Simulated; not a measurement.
Question: The francium ion Fr70+, configuration [Ne] 3s2 3p5. Calculated with a radial shooting solver on a logarithmic mesh with Libxc functionals: scalar-relativistic Kohn-Sham, r2SCAN, spin-polarised, spherical densities, finite nucleus; open shells are filled with parallel spins first (spin-orbit coupling, left out, can overturn this in heavy ions); meta-GGA in the generalised Kohn-Sham scheme; Fermi nuclear charge, rms radius 5.6951 fm. Some entries of the table are withheld. Estimate them.

orbital  occ.  eigenvalue (eV)  r(max) (bohr)  <1/r> (bohr^-1)
1s up       1        -107405.8       0.008952            111.4
1s down     1        -107398.7       0.008952            111.4
2s up       1        -24372.08        0.05230            26.47
2s down     1        -24369.85        0.05230            26.47
2p up       3              (1)        0.04400              (2)
2p down     3              (3)        0.04402              (4)
3s up       1        -9641.553         0.1425            10.47
3s down     1        -9625.783         0.1426            10.47
3p up       3        -8813.390         0.1422            9.406
3p down     2        -8797.545         0.1423            9.403

Answer: 
(1) 2p up eigenvalue (eV): -21527.84
(2) 2p up <1/r> (bohr^-1): 22.71
(3) 2p down eigenvalue (eV): -21522.74
(4) 2p down <1/r> (bohr^-1): 22.70

The run behind this took 0.11 s of wall time on one thread (processor not recorded).
